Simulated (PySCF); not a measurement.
One of the candidates below gave these computed data.

All candidates are C2H9ClSSi3.

| technique | computed result |
| --- | --- |
| UV, first state | lowest singlet excitation: 5.49 eV (226 nm, f = 0.006) [TDDFT CAM-B3LYP/def2-SVPD] |
| 13C NMR | chemical shifts (computed TMS as zero) by class: 146.2 (1 C), 144.0 (1 C) ppm [GIAO PBE0/pcSseg-1] |
| UV, strongest line | among the 8 lowest singlet transitions: S7 at 6.73 eV (184 nm, f = 0.044) [TDDFT CAM-B3LYP/def2-SVPD] |
| Polarisability | 140.5 au [CAM-B3LYP/def2-SVPD] |
| Rotational structure | rotational constants A, B, C: 1.859, 0.467, 0.388 GHz [GFN2-xTB] |
| NMR, other nuclei | isotropic shieldings of nuclei other than C and H, by class: 368 (1 Si), 402 (1 Si), 406 (1 Si), 863 (1 S), 1004 (1 Cl) ppm [GIAO PBE0/pcSseg-1] |
| Dipole | 1.34 D [CAM-B3LYP/def2-SVPD] |

The electronic properties come from PySCF, for the isolated species, density fitting. Levels stand in brackets. Geometry: GFN2-xTB, one conformer, isolated molecule. Each NMR value is the plain mean over a class of atoms that symmetry, rotation or inversion makes alike.

**Question.** Which candidate is it?
A. `C=C[Si@@H](Cl)[SiH2]S[SiH3]`
B. `[SiH3][C@@H]1CS[Si@H]1[SiH2]Cl`
C. `Cl[SiH2][Si@@H]1C[SiH2]CS1`
D. `CS[Si@@H]1C[SiH2][Si@H]1Cl`

**Answer.** A. It is `C=C[Si@@H](Cl)[SiH2]S[SiH3]`. Numbering: `[CH2:1]=[CH:2][Si@@H:3]([Cl:4])[SiH2:5][S:6][SiH3:7]`. Its formula, C2H9ClSSi3, gives 1 degree of unsaturation: 0 rings and 1 π bond in the structure found. 2 carbons fall into 2 classes; from least to most shielded: terminal =CH2 carbon [C1] (146.2 ppm), alkene CH carbon [C2] (144.0 ppm). The other shieldings belong to: 368 ppm, chlorine-bound silicon [Si3]; 402 ppm, SiH3 silicon [Si7]; 406 ppm, SiH2 silicon [Si5]; 863 ppm, sulfur bonded to 2 Si [S6]; 1004 ppm, silicon-bound chlorine [Cl4]. The optimised geometry has point group C1 and is an asymmetric top.

The others, at the same levels:
- `[SiH3][C@@H]1CS[Si@H]1[SiH2]Cl` fails: its computed 13C shifts are 34.7 (1 C), 9.3 (1 C) ppm, lowest singlet excitation is 4.71 eV (263 nm, f = 0.011) (against 5.49 eV) and strongest line among the 8 lowest singlet transitions is S5 at 6.17 eV (201 nm, f = 0.055) (against S7 at 6.73 eV).
- `CS[Si@@H]1C[SiH2][Si@H]1Cl` fails: its computed 13C shifts are 14.3 (1 C), -4.5 (1 C) ppm, lowest singlet excitation is 4.48 eV (277 nm, f = 0.013) (against 5.49 eV) and strongest line among the 8 lowest singlet transitions is S5 at 6.03 eV (206 nm, f = 0.108) (against S7 at 6.73 eV).
- `Cl[SiH2][Si@@H]1C[SiH2]CS1` fails: its computed 13C shifts are 18.3 (1 C), -7.9 (1 C) ppm, lowest singlet excitation is 5.17 eV (240 nm, f = 0.009) (against 5.49 eV) and static isotropic polarisability is 134.9 au (against 140.5 au).

Each candidate is one conformer, not necessarily the lowest. Dipoles, sizes and rotational constants follow the conformer. The torsions of the flexible species, by atom-mapped SMILES:
- `[CH2:1]=[CH:2][Si@@H:3]([Cl:4])[SiH2:5][S:6][SiH3:7]`: C1–C2–Si3–Cl4 -154°, C2–Si3–Si5–S6 61°, Si3–Si5–S6–Si7 167°
- `[SiH3:1][C@@H:2]1[CH2:3][S:4][Si@H:5]1[SiH2:6][Cl:7]`: S4–Si5–Si6–Cl7 -179°
- `[CH3:1][S:2][Si@@H:3]1[CH2:4][SiH2:5][Si@H:6]1[Cl:7]`: C1–S2–Si3–C4 168°

The conformers of `Cl[SiH2][Si@@H]1C[SiH2]CS1` aren't listed.

Wall-clock times with 16 atoms in the input: PBE0/pcSseg-1 NMR shielding (4 runs), 31 to 65 s each; TDDFT CAM-B3LYP/def2-SVPD (4 runs), 59 s to 2.2 min each. They ran on one thread of Arm Neoverse N1 or Arm Neoverse V2. Each time covers all that its run computed. The hosts were shared, so the times are rough.
